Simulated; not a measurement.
The curium ion Cm2+ inside a hard spherical wall (all orbitals vanish at R), configuration held at [Rn] 5f8 and not refilled when levels cross. All-electron calculation, scalar-relativistic Kohn-Sham, LDA (Slater exchange, VWN5 correlation), spin-polarised, spherical densities, finite nucleus; open shells are filled with parallel spins first (spin-orbit coupling, left out, can overturn this in heavy ions); Fermi nuclear charge, rms radius 5.8153 fm. Program: a radial shooting solver on a logarithmic mesh with Libxc functionals. Eigenvalues in eV for spin up, with the zero of energy where the potential of the charges vanishes at infinity; a dash marks a level that is unbound or too diffuse for the functional's potential to be trusted. A positive occupied level is held by the wall or, in an anion where self-interaction has pushed it up, behind a barrier. The pressure on the wall is -dE/dV.

R (bohr)  E (hartree)  kinetic (hartree)    e(5d)    e(6s)    e(6p)    e(5f)  e(7s, empty)  e(6d, empty)  pressure (GPa)
free      -31183.7053          37301.046  -131.31  -67.881  -38.319  -18.260       -15.312       -13.770               0
20        -31183.7053          37301.046  -131.31  -67.881  -38.319  -18.260       -15.312       -13.770        < 0.0001
10        -31183.7053          37301.046  -131.31  -67.881  -38.319  -18.260       -15.311       -13.770        < 0.0001
7         -31183.7051          37301.047  -131.30  -67.871  -38.311  -18.250       -15.191       -13.723          0.0131
6         -31183.7042          37301.056  -131.25  -67.830  -38.275  -18.204       -14.797       -13.564           0.141
5         -31183.6964          37301.128  -130.98  -67.609  -38.080  -17.957       -13.252       -12.907            1.84
3.5       -31183.4191          37303.146  -127.07  -64.527  -34.934  -14.371         1.461        -6.147             131
3         -31182.7371          37307.287  -121.59  -60.163  -29.836   -9.234        20.303         2.813             621
2.5       -31180.2885          37320.008  -109.37  -49.494  -16.189    2.701        64.395        24.450            3300

Timing: 9 timed runs behind this took 0.31 to 0.38 s of wall time each (median 0.35 s), on one thread (processor not recorded).
